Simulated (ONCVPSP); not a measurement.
# Transferability test, ONCV potential for lutetium

lutetium, optimised norm-conserving Vanderbilt (ONCV), made with ONCVPSP 4.0.1 (PBEsol, scalar-relativistic). Core [Kr] 4d10, reference 4f14 5s2 5p6 5d1 (charge +2). Waves: 5s: rc 1.55 bohr, ncon 4, nbas 8, qcut 7.4 1/bohr, 2 projectors, debl 3.7 Ha; 5p: rc 2.05 bohr, ncon 4, nbas 7, qcut 8.1 1/bohr, 2 projectors, debl 0.4 Ha; 5d: rc 3.25 bohr, ncon 4, nbas 9, qcut 4.9 1/bohr, 1 projector; 4f: rc 1.15 bohr, ncon 5, nbas 9, qcut 17 1/bohr, 2 projectors, debl 3.9 Ha. Local part: polynomial inside 1.10 bohr (lpopt 4, dvloc0 6 Ha). Core correction: none.

In the p channel the program set the typed energies aside and used -1.704, 0.250 Ha.

Energies are relative to the spin-unpolarised reference configuration 4f14 5s2 5p6 5d1; without spin polarisation the order of configurations can differ from experiment. Not all tests gave a result: 1 of 4 tests not solved or not reliable.

```csv
valence configuration,charge,ΔE all-electron (eV),error AE − PS (meV)
4f14 5s2 5p6 5d1 6s1,+1,-13.222,+0.7
4f14 5s2 5p6 5d0,+3,19.904,+48
4f13 5s2 5p6 5d0,+4,66.676,+430
```

Levels in the configuration 4f14 5s2 5p6 5d1 6s1:

```tsv
level	all-electron (eV)	pseudo (eV)
4f	-16.383	-16.345
5s	-67.827	-67.805
5p	-38.420	-38.403
5d	-7.903	-7.898
6s	-10.228	-10.223
```

The ONCVPSP run behind this took 4.4 s of wall time on one thread (processor not recorded).
